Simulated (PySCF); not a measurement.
Series: (BN)n rings. All species are isolated molecules in the gas phase. Each species was relaxed from one start; no search for lower structures was made at this level. Multiplicities of some members were assumed. All members: neutral, multiplicity 1. Level: CAM-B3LYP-D3(BJ)/def2-SVP (PySCF). Delta-SCF ions had no search for a lower state.  The removal energy is E(N − 1 electrons) − E(N electrons) at the parent's geometry; ε(HOMO) is measured against the vacuum level.

| species | −ε(HOMO) (eV) | vertical ionisation energy (Delta-SCF) (eV) |
|---|---|---|
| cyclo-B12N12 | 8.71 | 9.21 |
| cyclo-B10N10 | 8.76 | withheld |
| cyclo-B8N8 | 8.82 | 9.46 |
| cyclo-B6N6 | 8.90 | 9.67 |
| cyclo-B11N11 | 8.91 | 9.42 |
| cyclo-B9N9 | 9.04 | 9.60 |
| cyclo-B5N5 | 9.60 | 10.41 |

Q: Fit vertical ionisation energy (Delta-SCF) = a + b·x to the 6 complete rows by least squares, with x = −ε(HOMO) in eV. Give a, b and the rms residual, and predict the withheld value.

A: Means of the 6 rows: x̄ = 8.9967, ȳ = 9.6283 eV. Σ(x − x̄)² = 0.49613 and Σ(x − x̄)(y − ȳ) = 0.63407, so b = 1.278 and a = ȳ − b·x̄ = -1.869 eV. The rms residual is 0.091 eV. At x = 8.76 the line gives 9.33 eV. The run for cyclo-B10N10 gave 9.32 eV, so the line is off by 0.01 eV, within twice the rms residual.

Codes: PySCF.
